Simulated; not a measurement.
Cd, configuration [Kr] 4d10 5s2 (the NIST ground configuration). All-electron calculation, Dirac Kohn-Sham, LDA (Slater exchange, Perdew-Wang correlation), spin-unpolarised, spherical densities, finite nucleus; Fermi nuclear charge, rms radius 4.6087 fm. Program: a radial shooting solver on a logarithmic mesh with Libxc functionals.

Normalised radial functions P(r) = r R(r) (large component), r in bohr:

```
   r/bohr * 4p1/2, o 4p3/2 (the largest magnitude, 1.18, reaches the edge; | marks zero, & curves that meet)
 0.001398                             &
 0.001865                             &
 0.002508                             &
 0.003345                             &
 0.004461                             &
  0.00595                             o*
 0.007936                             |&
  0.01067                             |&
  0.01423                             | &
  0.01898                             |  &
  0.02531                             |   o*
  0.03376                             |     o*
  0.04503                             |       o*
  0.06054                             |        o*
  0.08075                             |        &
   0.1077                             |    *o
   0.1436                           *o|
   0.1916                  *o         |
   0.2576              &              |
   0.3436                   &         |
   0.4582                             |  o *
   0.6112                             |                  o*
   0.8151                             |                         o*
    1.096                             |                     *o
    1.462                             |           *o
     1.95                             |    &
      2.6                             |&
    3.468                             &
    4.663                             &
    6.219                             &
    8.295                             &
```

4p1/2: eigenvalue -71.030 eV, 2 radial nodes at r = 0.132, 0.422 bohr, <r> = 0.938 bohr, 90 % of the charge inside 1.39 bohr. 4p3/2: eigenvalue -65.128 eV, 2 radial nodes at r = 0.138, 0.435 bohr, <r> = 0.970 bohr, 90 % of the charge inside 1.44 bohr.

Timing: the run behind this needed 0.16 s on one thread (processor not recorded).
